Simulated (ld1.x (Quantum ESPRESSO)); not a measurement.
**potassium: ultrasoft pseudisation with revPBE, scalar-relativistic reference atom.**

potassium (K), ultrasoft, made with ld1.x (Quantum ESPRESSO) 7.5 (revPBE, scalar-relativistic). Core [Ne], reference 3s2 3p6 3d0 4s0.75 4p0 (charge +0.25). Waves: 3s (bound): rcut 1.70, rcutus 1.85 bohr; 4s (bound): rcut 1.70, rcutus 1.85 bohr; 3p (bound): rcut 2.35, rcutus 3.05 bohr; 4p (bound, empty): rcut 2.35, rcutus 3.05 bohr; 3d (bound, empty): rcut 3.60, rcutus 4.40 bohr; 3d channel at 0.35 Ry: rcut 3.60, rcutus 4.40 bohr. Local part: all-electron potential smoothed inside 3.30 bohr (lloc = -1). Core correction: a·sin(br)/r model core inside 1.70 bohr. Augmentation charge: PSQ, inside the norm-conserving radii.

All-electron outer shells of the reference configuration (revPBE, scalar-relativistic, ld1.x):

| shell | level (eV) | outermost node (bohr) | outermost maximum (bohr) |
| --- | --- | --- | --- |
| 2s | -354.88 | 0.11 | 0.32 |
| 2p | -281.43 | – | 0.26 |
| 3s | -36.73 | 0.48 | 1.08 |
| 3p | -20.16 | 0.45 | 1.15 |
| 4s | -3.21 | 1.58 | 4.08 |
| 4p | -1.57 | 1.86 | 5.44 |
| 3d | -0.60 | – | 6.01 |

Q: Does the generator finish with these settings?

A: Yes, a potential is produced and its reference levels are reproduced.

Q: Estimate the cutoffs (Ry, on a coarse ladder) from which the occupation-weighted sum of valence levels, in a spherical-Bessel basis at the reference potential, stays within 10 and 1 mRy of its value at 400 Ry.

A: 15 Ry and 18 Ry.

Q: What does a ghost test show?

A: No extra level below or beside the all-electron valence levels (s, p, d, f tested).

Q: Is the overlap operator S = 1 + Σ q|β⟩⟨β| positive definite (Bessel basis up to 400 Ry)?

A: Yes: its lowest eigenvalue is 0.08 (p channel).

Its largest configuration-test error is -0.3 meV (3s2 3p6 3d1 4s0 4p0). Test run stopped at test 6 of 7 (negative rho), 1 before it not solved. Not counted: 3s1 3p6 3d0 4s1 4p0 (solver errors, printed error -489 eV).

Cost: the run behind this took 1.7 s of wall time on one thread (processor not recorded).
